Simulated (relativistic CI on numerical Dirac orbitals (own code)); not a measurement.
## Sensitivity of the levels of Bk LX to α and to the nuclear radius

Method of calculation: Dirac-Coulomb-Breit CI, KLI orbitals optimised for each configuration, derivatives by finite differences, unscaled Slater integrals, QED left out (own radial code, finite nucleus).

Configurations in the expansion (outside the closed core [Ar] 3d10): 4s2 4p6 4d2, 4s2 4p6 4d 4f, 4s2 4p5 4d3, 4s 4p6 4d2 4f, 4s2 4p6 4f 5s, 4s2 4p6 4f2, 4s 4p6 4f3, 4p6 4d4, 4p5 4d5. Double excitations out of closed p, d and f shells are left out; levels of such configurations are missing from the list, as are those of other unlisted configurations, and high levels can miss mixing partners.

With x = (α/α₀)² − 1 an excitation energy changes as ω = ω₀ + qx; K = 2q/ω₀ is the relative enhancement. Terms are leading LS components, so labels can repeat. The field-shift factor is F = δν/δ⟨r²⟩ for the transition from the lowest level.

Lowest level 4s2 4p6 4d2 3F_2.

```tsv
Level	ω₀ (cm⁻¹)	q (cm⁻¹)	F (GHz/fm²)
4s2 4p6 4d2 3P_0	106553	8569	1.76
4s2 4p6 4d2 3F_3	615030	656300	66.1
4s2 4p6 4d2 3P_2	662466	656200	67.3
4s2 4p6 4d2 3P_1	681618	659300	68
4s2 4p6 4d2 1G_4	684121	657500	68
4s2 4p6 4d2 3F_4	1268681	1.311e+06	133
4s2 4p6 4d2 1D_2	1306358	1.315e+06	134
4s2 4p6 4d2 1S_0	1410899	1.314e+06	134
4s2 4p5 4d3 3D°_2	1979886	165400	78
4s2 4p5 4d3 5D°_1	2013095	180500	82.7
4s2 4p5 4d3 3P°_0	2023944	164400	83.9
4s2 4p5 4d3 3F°_3	2038615	163000	76.4
4s2 4p5 4d3 5F°_3	2540177	814400	141
4s2 4p5 4d3 5S°_2	2571809	817200	142
4s2 4p5 4d3 5G°_4	2574665	815700	140
4s2 4p5 4d3 5D°_2	2602261	825000	148
4s2 4p5 4d3 5D°_1	2607141	817200	146
4s2 4p5 4d3 3G°_5	2619195	815100	140
4s2 4p5 4d3 5D°_0	2621047	815900	146
4s2 4p5 4d3 3G°_3	2623781	817600	147
4s2 4p5 4d3 3F°_4	2624047	812400	147
4s2 4p5 4d3 3H°_6	2625584	807200	137
4s2 4p5 4d3 3G°_4	2664852	814200	145
```

At this charge energies of transitions that change n are usually good to better than 1 %, and those within a shell (Δn = 0) to a few per cent.

(1) Which transition from the lowest level has the largest |K|?

Results:

(1) 4s2 4p6 4d2 3F_3 at 615030 cm⁻¹, K = 2.13.
